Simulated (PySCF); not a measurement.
Structure problem from calculated spectra and properties.

Formula: C4H12F4S2Sn.

| Quantity | Value |
| --- | --- |
| NMR, other nuclei | isotropic shieldings of nuclei other than C and H, by class: 307 (4 F), 539 (2 S) ppm [GIAO PBE0/pcSseg-1 (def2-TZVP on Sn)] |
| Polarisability | 128.0 au [wB97X-D/def2-SVPD] |
| 13C NMR | chemical shifts (computed TMS as zero) by class: 24.0 (4 C) ppm [GIAO PBE0/pcSseg-1 (def2-TZVP on Sn)] |
| Rotational structure | rotational constants A, B, C: 1.118, 0.439, 0.403 GHz [PBE0-D3(BJ)/def2-SVP] |
| UV, strongest line | among the 10 lowest singlet transitions: S2 at 6.53 eV (190 nm, f = 0.450) [TDDFT wB97X-D/def2-SVPD] |
| Triplet | lowest triplet excitation (Tamm–Dancoff): 5.41 eV [TDA wB97X-D/def2-SVPD] |

Electronic properties: PySCF, gas phase, density fitting. Levels stand in brackets. NMR shifts are as computed; neighbouring signals can stand in another order in a measured spectrum. Isolated species at its PBE0-D3(BJ)/def2-SVP geometry, gas phase. Atoms past krypton carry effective core potentials; spin–orbit coupling is left out. Each NMR value is the plain mean over a class of atoms that symmetry, rotation or inversion makes alike.

**Question.** Propose a structure and show how it fits.

**Answer.** 4 carbons fall into 1 class: carbon bonded to S and 3 H (24.0 ppm, 4 C). The other shieldings belong to: 307 ppm, fluorine bonded to Sn; 539 ppm, sulfur bonded to 2 C and Sn. The optimised geometry has point group C2h and is an asymmetric top. Structure: trans-Sn(SMe2)2F4 (`C[S](C)->[Sn]([F])([F])([F])([F])<-[S](C)C`). The assignments are read from this structure; whether some other isomer fits the data as well wasn't checked.

Wall time of the runs with 23 atoms in the input: PBE0/pcSseg-1 Sn:def2-TZVP NMR shielding, 67 s; TDDFT wB97X-D/def2-SVPD, 2.1 min; PBE0-D3(BJ)/def2-SVP geometry optimisation, 4.7 min. They ran on 2 threads of Intel Xeon 6975P-C. Each time covers all that its run computed. The hosts were shared with other jobs, which can slow a run.
